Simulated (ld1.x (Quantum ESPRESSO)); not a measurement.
**Pseudopotential generation for nobelium: PAW, PBEsol, scalar-relativistic.**

* Element: nobelium
* Generator: ld1.x (Quantum ESPRESSO) 7.5
* Type: PAW
* Functional: PBEsol
* Relativity: scalar-relativistic
* Frozen core: [Rn]
* Valence charge: 16
* Reference configuration: 5f14 6d0 7s0.5 7p0 (charge +1.5)
* Partial waves: 7s (bound): rcut 2.25, rcutus 2.50 bohr; 7s channel at 1.25 Ry: rcut 2.25, rcutus 2.50 bohr; 7p (bound, empty): rcut 3.30, rcutus 4.55 bohr; 7p channel at 1.85 Ry: rcut 3.30, rcutus 4.55 bohr; 6d (bound, empty): rcut 3.00, rcutus 3.50 bohr; 6d channel at 0.45 Ry: rcut 3.00, rcutus 3.50 bohr; 5f (bound): rcut 1.25, rcutus 1.50 bohr; 5f channel at 0.4 Ry: rcut 1.25, rcutus 1.50 bohr
* Local potential: all-electron potential smoothed inside 2.55 bohr (lloc = -1)
* Core correction: a·sin(br)/r model core inside 0.70 bohr
* Augmentation charge: GAUSS, radius 1.10 bohr

All-electron outer shells of the reference configuration (PBEsol, scalar-relativistic, ld1.x):

```
shell  level (eV)  outermost node (bohr)  outermost maximum (bohr)
   6s      -75.15                   0.64                      1.09
   6p      -36.67                   0.73                      1.35
   5f      -16.78                   0.36                      0.79
   7s      -12.82                   1.44                      2.86
   6d       -9.31                   0.88                      2.12
   7p       -7.51                   1.89                      4.00
```

Is a potential produced?

No. ld1.x (Quantum ESPRESSO) 7.5 stopped with "run_pseudo: Errors in PS-KS equation": the pseudo-atom solver did not find the valence states with the expected number of nodes, which is the usual sign of a ghost state. Before that it printed "Warning: n=1, l=0 expected 0 nodes, found 1".

Timing: the run behind this lasted 0.89 s of wall time on one thread (processor not recorded).
